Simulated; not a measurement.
**Energy profile**

The step: BNH₄ ([BH2][NH2]) + CH₅N ([CH3][NH2]) → CH₆BN ([BH2][NH][CH3]) + NH₃ (still joined by a long B–N bond); bonds formed: N2–H5; dative contacts that become bonds: B1–N6; bonds broken: H5–N6; bonds weakened to dative contacts: B1–N2 (atoms numbered as in the saddle structure below).

```xyz
13
angstrom
B -0.6344 -0.6708 0.5393
N 0.6912 -1.5597 0.3764
H -1.4331 -0.8925 -0.3409
H -1.0735 -0.7314 1.6641
H 1.0173 -0.3324 0.2259
N 0.1635 0.6843 0.2810
C -0.1231 1.4638 -0.9100
H 0.7359 -2.1820 -0.4186
H 1.0231 -2.0421 1.2002
H 0.2300 1.2793 1.0967
H -1.1185 1.9196 -0.8759
H -0.0956 0.8082 -1.7831
H 0.6172 2.2558 -1.0552
```

Electronic energies by CCSD(T) at an estimated basis limit (MP2 extrapolated from triple and quadruple zeta, plus CCSD(T) − MP2 in triple zeta), on PBE0-D4/def2-TZVP structures; CH9BN2, singlet; no counterpoise correction. Basis: def2-TZVPP and def2-QZVPP; cores frozen in the correlated methods. Extrapolation: Hartree–Fock as exp(−7.88 √X), correlation as X^−2.97.

Q: Give the profile in kcal/mol, counted from the separated reactants. (An estimate is asked for; the value comes from the calculation.)

A: Computed:
| point | kcal/mol |
| --- | --- |
| separated: BNH4 (linked as [BH2][NH2]; B1, N2, H3, H4, H8, H9; singlet) + CH5N (linked as [CH3][NH2]; H5, N6, C7, H10, H11, H12, H13; singlet) | 0.00 |
| start structure | -9.59 |
| saddle | 12.24 |
| end structure | -5.01 |
| separated: CH6BN (linked as [BH2][NH][CH3]; B1, H3, H4, N6, C7, H10, H11, H12, H13; singlet) + NH3 (N2, H5, H8, H9; singlet) | -3.30 |

No T1 diagnostic of these runs exceeds 0.013.

For scale, one of the runs: CCSD(T)/def2-TZVPP, 250 basis functions, launched by `dft run in.yaml --threads 4 --pin off --events-out ev --progress --plain --max-ram 9574MiB`. Time: 120 s of wall clock on 4 CPU threads of an Arm Neoverse V1; the host was shared. Peak host memory: 5.6 GiB.
